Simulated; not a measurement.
The numbers below are computed, except where a source is named.
Effect of the nuclear size on neutral oganesson, [Rn] 5f14 6d10 7s2 7p6. Code: a radial shooting solver on a logarithmic mesh with Libxc functionals. Model: Dirac Kohn-Sham, relativistic LDA (MacDonald-Vosko exchange, VWN5 correlation), spin-unpolarised, spherical densities, finite nucleus; Fermi nuclear charge, rms radius 6.14 fm. The rms radius is varied about that value; shifts are against it.

| rms radius (fm) | total energy shift (eV) | density at nucleus (e/bohr^3) | 1s1/2 shift (meV) | 2s1/2 shift (meV) | 6s1/2 shift (meV) | 6p1/2 shift (meV) | 7s1/2 shift (meV) | 7p1/2 shift (meV) | 7p3/2 shift (meV) |
|---|---|---|---|---|---|---|---|---|---|
| 5.0738 | -1610 | 7.288e+07 | -547000 | -126000 | -735 | -138 | -128 | -16.4 | 4.92 |
| 5.7978 | -509 | 6.318e+07 | -173000 | -39800 | -232 | -43.8 | -40.4 | -5.21 | 1.56 |
| 6.1352 | 0 | 5.947e+07 | 0.000 | 0.000 | 0.000 | 0.000 | 0.000 | 0.000 | 0.000 |
| 6.5401 | 608 | 5.554e+07 | 207000 | 47500 | 277 | 52.5 | 48.2 | 6.26 | -1.87 |
| 7.2395 | 1650 | 4.981e+07 | 564000 | 129000 | 752 | 143 | 131 | 17.1 | -5.11 |

Slopes of the eigenvalues against <r^2> in GHz/fm^2, as finite differences over the two radii next to the reference (eigenvalue slopes, not the field-shift constants of lines): 1s1/2 1.00e+07, 2s1/2 2300000, 6s1/2 13500, 6p1/2 2540, 7s1/2 2340, 7p1/2 303, 7p3/2 -90.7.

Time and hardware: 5 timed runs behind this took 0.21 s of wall time each, on one thread (processor not recorded).
